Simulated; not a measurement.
Question: The mean radii <r> (bohr) of the occupied orbitals of an atom or ion are listed with their occupations. All-electron calculation, scalar-relativistic Kohn-Sham, exchange-only LDA, spin-polarised, spherical densities, point nucleus. Program: a radial shooting solver on a logarithmic mesh with Libxc functionals.

orbital  occ.      <r>
1s up       1  0.01299
1s down     1  0.01299
2s up       1  0.05455
2s down     1  0.05455
2p up       3  0.05133
2p down     3  0.05133
3s up       1   0.1409
3s down     1   0.1409
3p up       3   0.1459
3p down     3   0.1459
3d up       5   0.1329
3d down     5   0.1329
4s up       1   0.3038
4s down     1   0.3038
4p up       3   0.3288
4p down     3   0.3288
4d up       5   0.3402
4d down     5   0.3402
4f up       7   0.3328
4f down     7   0.3327
5s up       1   0.6197
5s down     1   0.6196
5p up       3   0.6942
5p down     3   0.6935
5d up       5   0.7890
5d down     5   0.7865
6s up       1    1.204
6s down     1    1.198
6p up       2    1.357

Name the element and its charge. Open shells, if any, are filled with parallel spins first.

Answer: Z = 95, americium, charge +13: Am13+ in [Hg] 6p2. The 1s radius gives Z: for a bare nucleus <r> = (2 gamma + 1)/(2Z) with gamma = sqrt(1 - (Z/c)^2), 0.01285 bohr for Z = 95, and screening makes it slightly larger (0.01299 here). The occupations add up to 82, and the charge is Z minus that.

The run behind this took 0.34 s of wall time on one thread (processor not recorded).
